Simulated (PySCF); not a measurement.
Calculation: TPSSh-D3(BJ)/def2-TZVP // BP86-D3(BJ)/def2-SVP in PySCF 2.14.0. Gas-phase values, no solvent. One relaxed conformer stands for a flexible species; it need not be the lowest. 

Reference species: [Mo(OH)6] (neutral, multiplicity 1).

| Item | Result |
|---|---|
| HOMO–LUMO gap | 3.90 eV |
| LUMO | -4.01 eV |

Changed species: [Mo(OH)2(CH3)4] (4 of 6 OH replaced by CH3; the reference has 0 of 6 OH replaced by CH3).

Question: Give the shifts of the HOMO–LUMO gap and LUMO.

Answer: the HOMO–LUMO gap increases by 0.09 eV, to 3.99 eV; the LUMO goes up by 1.37 eV, to -2.64 eV.
